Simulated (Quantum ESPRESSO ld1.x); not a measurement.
Question: Cm1.1+, 94.9 electrons, occupied as [Rn] 5f7 7s(up 1, down 0.9) (fractional occupations, a model configuration). All-electron calculation, scalar-relativistic Kohn-Sham, LDA (Slater exchange, Perdew-Zunger correlation), spin-polarised, spherical densities, point nucleus; open shells are filled with parallel spins first. Program: ld1.x of Quantum ESPRESSO 7.5. Some entries of the table are withheld. Estimate them.

orbital,occ.,eigenvalue (hartree),<r> (bohr),r(max) (bohr)
1s down,1,-4736.96,0.01278,0.007493
1s up,1,-4736.96,0.01278,0.007493
2s up,1,-900.779,0.05366,0.04514
2s down,1,-900.778,0.05366,0.04514
2p up,3,-736.023,0.05066,0.03910
2p down,3,-736.021,0.05066,0.03910
3s up,1,-230.857,0.1386,0.1282
3s down,1,-230.828,0.1386,0.1282
3p up,3,-185.636,0.1439,0.1321
3p down,3,-185.605,0.1439,0.1321
3d up,5,-149.143,0.1312,0.1082
3d down,5,-149.118,0.1312,0.1082
4s up,1,-60.5802,0.2988,0.2847
4s down,1,-60.5584,0.2988,0.2847
4p up,3,-45.8461,0.3240,0.3067
4p down,3,-45.8259,0.3240,0.3067
4d up,5,-31.9826,0.3353,0.3093
4d down,5,-31.9604,0.3352,0.3093
4f up,7,-17.6045,0.3276,0.2660
4f down,7,-17.5734,0.3275,0.2661
5s up,1,-14.1018,0.6130,0.5847
5s down,1,-14.0066,0.6117,0.5839
5p up,3,-9.44499,0.6931,0.6527
5p down,3,-9.32610,0.6912,0.6514
5d up,5,-4.81084,0.8057,0.7324
5d down,5,-4.67221,0.8037,0.7302
6s up,1,-2.43432,1.336,1.228
6s down,1,-2.30643,1.349,1.232
6p up,3,-1.30875,(1),1.475
6p down,3,-1.21468,(2),1.491
5f up,7,-0.61914,1.205,0.9195
5f down,0,-0.48535,1.250,0.9191
7s up,1,(3),(4),3.010
7s down,0.9,(5),(6),3.087

Answer: 
(1) 6p up <r> (bohr): 1.659
(2) 6p down <r> (bohr): 1.693
(3) 7s up eigenvalue (hartree): -0.42636
(4) 7s up <r> (bohr): 3.388
(5) 7s down eigenvalue (hartree): -0.40727
(6) 7s down <r> (bohr): 3.478

The calculation behind this took 1 s of wall time on one thread (processor not recorded).
